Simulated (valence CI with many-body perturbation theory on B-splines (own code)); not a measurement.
## Ladder of approximations for Cf90+

Computed by configuration interaction combined with many-body perturbation theory (CI+MBPT): six valence electrons over a frozen Dirac-Fock core [He], a basis of 9 s, 9 p, 8 d, 6 f, 3 g, 1 h functions for each j, with the one-electron correlation potential Σ1 (screened to all orders), the two-electron term Σ2, the three-electron term Σ3, Breit, model QED; selected single and double excitations, second order for the rest, scaled by the run's own slope (own B-spline code, finite nucleus).

The last digits are not significant, and no measured levels were compared; by estimate large intervals hold to a few tenths of a per cent, small ones and those within an open d or f shell to about a per cent. Among the levels kept, up to 1800 cm⁻¹ of a level comes from second order outside the variational space, and about a tenth of that is noise between levels of different J, which matters for small intervals.

Each rung adds one term. CI alone is the Dirac-Coulomb CI over the frozen core; QED comes last and gives the full result, which names the levels. Energies are above (2s^2 2p1/2^2 2p3/2^2) J=2 on the same rung, in Ry.

Levels are named by their leading jj configuration (3d3/2^4 stands for four electrons in 3d with j = 3/2), which in mixed levels can hold well under half, so a name can repeat and another be missing.

```tsv
Level	CI alone	+ Σ1	+ Σ2	+ Σ3	+ Breit	Full
(2s^2 2p1/2^2 2p3/2^2) J=0	5.4	5.4	5.4	5.4	7.0	7.0
(2s^2 2p1/2 2p3/2^3) J=1	402.3	402.3	402.3	402.3	398.2	398.3
(2s^2 2p1/2 2p3/2^3) J=2	404.8	404.9	404.9	404.9	399.3	399.5
(2s 2p1/2^2 2p3/2^3) J=2	450.8	450.8	450.8	450.7	449.3	445.8
(2s 2p1/2^2 2p3/2^3) J=1	459.7	459.7	459.6	459.6	458.8	455.3
(2s^2 2p3/2^4) J=0	810.6	810.7	810.8	810.7	802.4	802.6
(2s 2p1/2 2p3/2^4) J=0	854.7	854.8	854.8	854.8	849.5	846.1
(2s 2p1/2 2p3/2^4) J=1	859.1	859.1	859.1	859.0	852.8	849.3
(2p1/2^2 2p3/2^4) J=0	914.1	914.1	914.0	913.9	912.2	905.1
(2s^2 2p1/2^2 2p3/2 3s) J=2	1099.7	1099.7	1099.8	1099.7	1098.3	1098.8
(2s^2 2p1/2^2 2p3/2 3s) J=1	1100.6	1100.7	1100.7	1100.7	1099.3	1099.8
(2s^2 2p1/2^2 2p3/2 3p1/2) J=2	1114.3	1114.3	1114.3	1114.3	1113.7	1113.2
(2s^2 2p1/2^2 2p3/2 3p1/2) J=1	1113.9	1113.9	1113.9	1113.9	1113.8	1113.2
(2s^2 2p1/2^2 2p3/2 3p3/2) J=3	1230.6	1230.6	1230.6	1230.6	1228.6	1228.1
(2s^2 2p1/2^2 2p3/2 3p3/2) J=1	1230.6	1230.6	1230.6	1230.6	1228.7	1228.2
(2s^2 2p1/2^2 2p3/2 3p3/2) J=2	1233.6	1233.6	1233.7	1233.6	1231.9	1231.4
(2s^2 2p1/2^2 2p3/2 3p3/2) J=0	1236.0	1236.0	1236.0	1236.0	1234.9	1234.4
(2s^2 2p1/2^2 2p3/2 3d3/2) J=2	1243.1	1243.1	1243.1	1243.1	1241.4	1240.7
(2s^2 2p1/2^2 2p3/2 3d3/2) J=3	1244.2	1244.2	1244.2	1244.2	1242.1	1241.4
```

(1) How does the ionisation energy move along the ladder, and which term matters most?

Results:

(1) CI alone 30038, + Σ1 30038, + Σ2 30039, + Σ3 30038, + Breit 30003, + QED 29993 eV. The largest step is Breit, -35 eV. NIST lists 30000 ± 300 eV (theoretical).

Cost: the calculation behind this needed 3.9 min of wall time on one thread of Intel Xeon at 2.3 GHz. The host was shared with other jobs, which can slow a run.
